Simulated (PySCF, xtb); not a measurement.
C₂H₅FTe, SMILES CC[Te]F.

GFN2-xTB (xtb) at its own geometry gives an orbital gap of 3.12 eV and a dipole moment of 3.60 D.

Geometry: PBE0-D3(BJ)/def2-SVP. The def2 effective core potentials stand for the cores of Te; spin–orbit coupling is left out. One conformer was computed; it need not be the lowest.

Question: What does PBE/def2-TZVP (PySCF) give? (Estimate from the structure and the level; the computed values follow.)

Answer: gap 1.96 eV (levels -5.03 and -3.07 eV), dipole 2.60 D.
